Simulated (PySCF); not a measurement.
dibromo(dichloro)methane (CBr2Cl2), SMILES ClC(Cl)(Br)Br. Atoms are numbered in the order given.

```xyz
5

Cl     0.0000     1.4411    -1.4102
C      0.0000     0.0000    -0.3983
Cl     0.0000    -1.4411    -1.4102
Br    -1.5721     0.0000     0.7191
Br     1.5721     0.0000     0.7191
```

The structure is a stationary point at ωB97X-D3(BJ)/def2-SVP.

Computed with B3LYP/def2-TZVP in PySCF.

Atomic charges (e):

```
atom  meta-Löwdin  Mulliken    IAO
----  -----------  --------  -----
Cl1         -0.01     -0.02   0.01
C2          -0.01      0.05  -0.12
Cl3         -0.01     -0.02   0.01
Br4          0.01      0.00   0.05
Br5          0.01      0.00   0.05
```

**Question.** Give the Mayer and Wiberg (Löwdin basis) orders of the bonds. (An estimate is asked for; the answer gives what the named calculation found.)

**Answer.** 
```tsv
bond	Mayer	Wiberg
Cl1–C2	1.15	1.71
C2–Cl3	1.15	1.71
C2–Br4	1.10	1.61
C2–Br5	1.10	1.61
```
